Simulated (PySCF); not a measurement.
One formula, C5H13AsGe, several structures.

PySCF, B3LYP/def2-SVPD, density fitting, gas phase; each molecule at its own PBE0-D3(BJ)/def2-SVP geometry, one conformer. Singlet excitations by full TDDFT with frozen cores, triplets by Tamm–Dancoff TDDFT and ionisation energies by ΔSCF, from the lowest of the holes tried. 

Torsions of the conformers computed, which needn't be the lowest (atom-mapped SMILES):
- `[CH2:1]=[CH:2][CH2:3][AsH:4][GeH2:5][CH2:6][CH3:7]`: C1–C2–C3–As4 111°, C2–C3–As4–Ge5 -48°, C3–As4–Ge5–C6 -166°, As4–Ge5–C6–C7 -179°
- `[CH2:1]=[CH:2][GeH2:3][AsH:4][CH:5]([CH3:6])[CH3:7]`: C1–C2–Ge3–As4 4°, C2–Ge3–As4–C5 95°, Ge3–As4–C5–C6 -75°
- `[CH2:1]=[CH:2][CH2:3][GeH2:4][AsH:5][CH2:6][CH3:7]`: C1–C2–C3–Ge4 -103°, C2–C3–Ge4–As5 61°, C3–Ge4–As5–C6 -166°, Ge4–As5–C6–C7 164°
- `[CH3:1][AsH:2][GeH2:3][CH:4]1[CH2:5][CH2:6][CH2:7]1`: C1–As2–Ge3–C4 164°, As2–Ge3–C4–C5 163°

The conformers of `[AsH2][GeH2][CH]1CCCC1` aren't listed.

Reference: `C=CC[AsH][GeH2][CH2]C`, with HOMO energy -6.48 eV, LUMO energy -0.41 eV, lowest singlet excitation 5.34 eV, lowest triplet excitation 4.11 eV, mean polarisability 132.1 au and vertical ionisation energy 8.37 eV.

Changes against it:

| molecule | Δ electronic energy (kcal/mol) | Δ HOMO energy (eV) | Δ LUMO energy (eV) | Δ lowest singlet excitation (eV) | Δ lowest triplet excitation (eV) | Δ mean polarisability (au) | Δ vertical ionisation energy (eV) |
| --- | --- | --- | --- | --- | --- | --- | --- |
| C[AsH][GeH2][CH]1CCC1 | +6.1 | -0.08 | +0.17 | +0.16 | +0.75 | -5.2 | +0.18 |
| [AsH2][GeH2][CH]1CCCC1 | -13.2 | -0.47 | +0.23 | +0.69 | +1.11 | -8.2 | +0.56 |

Rows whose labels were lost:

| row | Δ electronic energy (kcal/mol) | Δ HOMO energy (eV) | Δ LUMO energy (eV) | Δ lowest singlet excitation (eV) | Δ lowest triplet excitation (eV) | Δ mean polarisability (au) | Δ vertical ionisation energy (eV) |
| --- | --- | --- | --- | --- | --- | --- | --- |
| P | -0.4 | -0.15 | +0.04 | +0.12 | +0.07 | -0.1 | +0.09 |
| Q | +2.6 | -0.19 | -0.18 | -0.04 | +0.21 | -3.0 | +0.32 |

Q: Which row belongs to which of `C=[CH][GeH2][AsH]C(C)C` and `C=C[CH2][GeH2][AsH]CC`?

A: P = `C=C[CH2][GeH2][AsH]CC` and Q = `C=[CH][GeH2][AsH]C(C)C`. P and Q are told apart most clearly by the electronic energy (-0.4 against +2.6 kcal/mol).

Timing: 5 timed runs behind this (TDDFT B3LYP/def2-SVPD; inputs of 20 atoms) took 3.6 to 17 min of wall time each (median 5.2 min), on one thread of various Arm Neoverse and Intel Xeon processors. The hosts were shared with other jobs, which can slow a run.
